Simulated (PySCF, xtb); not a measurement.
Al(F)3(MeCN) (C2H3AlF3N), SMILES CC#N.[F][Al]([F])[F] (of its parts, which are bonded in the computed structure), neutral, multiplicity 1.

Harmonic wavenumbers (cm⁻¹) from GFN2-xTB (xtb) at its own minimum, in rising order: 12, 20, 21, 146, 146, 212, 228, 228, 366, 367, 373, 623, 838, 839, 979, 980, 1037, 1351, 1378, 1378, 2414, 3012, 3012, 3015.

What does PBE0-D3(BJ)/def2-SVP (PySCF) give at its own minimum? (An estimate is asked for; the answer gives what the named calculation found.)

12, 58, 58, 187, 187, 236, 268, 268, 399, 433, 433, 694, 933, 933, 1003, 1033, 1033, 1378, 1425, 1425, 2485, 3076, 3189, 3189. Paired by order, the mean absolute difference is 57 cm⁻¹ and the zero-point energies are 32.8 and 34.8 kcal/mol.
